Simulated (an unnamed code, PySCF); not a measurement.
Gas-phase reaction in SMILES: NC1CCCC1 -> [NH]C1CCCC1 + H atom (the H-N bond at the site shown breaks; other sites are not compared here)
Each molecule is optimised on its own at B3LYP-D3(BJ)/def2-TZVP (unnamed code), one conformer each, not searched for the lowest. Frequencies are from the unnamed code or PySCF.

Property: bond dissociation energy (enthalpy at 298 K, with B3LYP-D3(BJ) rigid-rotor harmonic-oscillator terms), in eV. Valence correlation only, unless marked. Open shells are spin-unrestricted. Spin-orbit coupling is left out. No relativistic terms. Basis-set limits of correlation are two-point, X^-3; Hartree-Fock from the larger set. [CCSD(T)-MP2]/basis is that difference in the basis named.

```tsv
level	program	bond dissociation energy (eV)
HF/6-31G	unnamed code	3.04
HF/cc-pVTZ	unnamed code	3.04
```

Predict the RI-MP2/CBS(cc-pVTZ,cc-pVQZ)+[CCSD(T)-MP2]/cc-pVTZ result (unnamed code).

4.38 eV
